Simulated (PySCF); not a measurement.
Identify the unknown among the candidates.

All candidates are C5H7O2P.

| technique | computed result |
| --- | --- |
| 1H NMR | chemical shifts (computed TMS as zero) by class: 6.58 (1 H), 6.20 (1 H), 6.14 (1 H), 2.46 (1 H), 2.00 (3 H) ppm [GIAO B3LYP/pcSseg-1] |
| UV, first state | lowest singlet excitation: 5.74 eV (216 nm, f = 0.001) [TDDFT CAM-B3LYP/def2-SVPD] |
| Triplet | lowest triplet excitation (Tamm–Dancoff): 4.22 eV [TDA CAM-B3LYP/def2-SVPD] |
| NMR, other nuclei | isotropic shieldings of nuclei other than C and H, by class: 180 (1 O), 210 (1 O), 306 (1 P) ppm [GIAO B3LYP/pcSseg-1] |
| 13C NMR | chemical shifts (computed TMS as zero) by class: 142.2 (1 C), 140.2 (1 C), 103.0 (1 C), 78.9 (1 C), 4.8 (1 C) ppm [GIAO B3LYP/pcSseg-1] |
| Rotational structure | rotational constants A, B, C: 2.719, 1.007, 0.896 GHz [PBE0-D3(BJ)/def2-SVP] |
| Polarisability | 90.7 au [CAM-B3LYP/def2-SVPD] |

Gas-phase values; electronic properties from PySCF, density fitting. Levels stand in brackets. The structure is a single PBE0-D3(BJ)/def2-SVP conformer in the gas phase; no vibrational or solvent corrections. Each NMR value is the plain mean over a class of atoms that symmetry, rotation or inversion makes alike.

Question: Which candidate is it?
A. `OCPc1ccco1`
B. `C=C[P@](=O)(O)C#CC`
C. `COc1ocpc1C`

Answer: B. It is `C=C[P@](=O)(O)C#CC`. Numbering: `[CH2:1]=[CH:2][P@:3](=[O:4])([OH:5])[C:6]#[C:7][CH3:8]`. 5 carbons fall into 5 classes; from least to most shielded: terminal =CH2 carbon [C1] (142.2 ppm), alkene CH carbon [C2] (140.2 ppm), alkyne carbon [C7] (103.0 ppm), alkyne carbon [C6] (78.9 ppm), propargylic carbon [C8] (4.8 ppm). Hydrogen classes from least to most shielded: 1 H on a terminal =CH2 carbon, C1 (6.58 ppm), 1 H on a terminal =CH2 carbon, C1 (6.20 ppm), 1 H on an alkene CH carbon, C2 (6.14 ppm), 1 H on a hydroxyl oxygen, O5 (2.46 ppm), 3 H on a propargylic carbon, C8 (2.00 ppm). The other shieldings belong to: 180 ppm, phosphoryl oxygen [O4]; 210 ppm, hydroxyl oxygen [O5]; 306 ppm, phosphoryl phosphorus [P3]. The optimised geometry has point group C1 and is an asymmetric top.

The others, at the same levels:
- `COc1ocpc1C` fails: its computed lowest singlet excitation is 4.83 eV (257 nm, f = 0.073) (against 5.74 eV), lowest triplet excitation (Tamm–Dancoff) is 3.00 eV (against 4.22 eV) and rotational constant A is 2.938 GHz (against 2.719 GHz).
- `OCPc1ccco1` fails: its computed lowest singlet excitation is 5.55 eV (223 nm, f = 0.249) (against 5.74 eV), lowest triplet excitation (Tamm–Dancoff) is 3.86 eV (against 4.22 eV) and rotational constant A is 3.274 GHz (against 2.719 GHz).

Each candidate is one conformer, not necessarily the lowest. Dipoles, sizes and rotational constants follow the conformer. The torsions of the flexible species, by atom-mapped SMILES:
- `[CH2:1]=[CH:2][P@:3](=[O:4])([OH:5])[C:6]#[C:7][CH3:8]`: C1–C2–P3–O4 -5°, H–O5–P3–C2 137°
- `[CH3:1][O:2][c:3]1[o:4][cH:5][p:6][c:7]1[CH3:8]`: C1–O2–C3–O4 -8°
- `[OH:1][CH2:2][PH:3][c:4]1[cH:5][cH:6][cH:7][o:8]1`: O1–C2–P3–C4 47°, C2–P3–C4–C5 -79°, H–O1–C2–P3 -53°

Wall-clock times with 15 atoms in the input: B3LYP/pcSseg-1 NMR shielding, 31 s; PBE0-D3(BJ)/def2-SVP geometry optimisation (3 runs), 38 to 89 s each; TDDFT CAM-B3LYP/def2-SVPD (3 runs), 1.7 to 6.3 min each. They ran on one thread of Arm Neoverse V2 (where recorded). Each time covers all that its run computed. Some hosts were shared with other jobs, which can slow a run.
